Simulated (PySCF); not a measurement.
Species: C5H5F3Si.
Numbering: `[F:1][C:2]([F:3])([F:4])[C:5]1=[CH:6][SiH2:7][CH:8]=[CH:9]1`

Definitions: NICS(0) = −σiso at the ring centroid; NICS(1) = −σiso and NICS(1)zz = −σzz at ±1 Å along the ring normal z. Level: GIAO B3LYP/pcSseg-1 (PySCF, non-relativistic, gas phase) on the PBE0-D3(BJ)/def2-SVP geometry, one conformer.

Ring bond lengths (Å): C5–C6 1.348, C6–Si7 1.878, Si7–C8 1.874, C8–C9 1.348, C9–C5 1.483.

Q: What do the NICS probes read (ppm)?

A: 
```
           ring                                                      type  NICS(0)  NICS(1), two faces  NICS(1)zz, two faces  rms pucker (Å)  centre to ring atoms, mean (Å)
C5–C6–Si7–C8–C9  5-membered ring with Si; formal bonds 2 double, 3 single      0.4         -1.9 / -2.0             0.6 / 0.6            0.00                            1.34
```

Q: What can be read from them?

A: 
- C5–C6–Si7–C8–C9: mean NICS(1)zz 0.6 ppm, near zero. Si7 has four or more neighbours, and the NICS criterion for π rings isn't applied.

Q: What is the mean of the two in-plane components of NICS at the first NICS(1) probe listed for ring C5–C6–Si7–C8–C9, 1 Å off the ring?

A: The isotropic value is a third of the trace: (3 × -1.9 − (0.6))/2 = -3.1 ppm.

Q: Give the inner angles of the rings.

A: 
- C5–C6–Si7–C8–C9: C5 117.6°, C6 106.4°, Si7 92.4°, C8 107.1°, C9 116.4°; sum 540.0° against 540° for a flat convex ring.

Q: How do the values depend on the level or the medium?

A: 
| level | NICS(0), C5–C6–Si7–C8–C9 | mean NICS(1)zz, C5–C6–Si7–C8–C9 |
| --- | --- | --- |
| B3LYP/pcSseg-1, gas | 0.4 | 0.6 |
| PBE0/pcSseg-1, gas | 0.2 | 0.3 |
| PBE0/pcSseg-1, IEF-PCM acetone | 0.3 | 0.1 |
| PBE0/pcSseg-1, IEF-PCM acetonitrile | 0.3 | 0.1 |

The geometry is the same throughout; the continuum's cavity takes Bondi-type radii × 1.2.

Conformer computed: `[F:1][C:2]([F:3])([F:4])[C:5]1=[CH:6][SiH2:7][CH:8]=[CH:9]1`: F1–C2–C5–C6 121°.

Wall times with 14 atoms in the input: B3LYP/pcSseg-1 NMR shielding, 22 s; PBE0/pcSseg-1 NMR shielding (3 runs), 21 to 25 s each. They ran on one thread of Arm Neoverse V2. The times give a sense of scale, and aren't a controlled comparison. The hosts were shared with other jobs, which can slow a run.
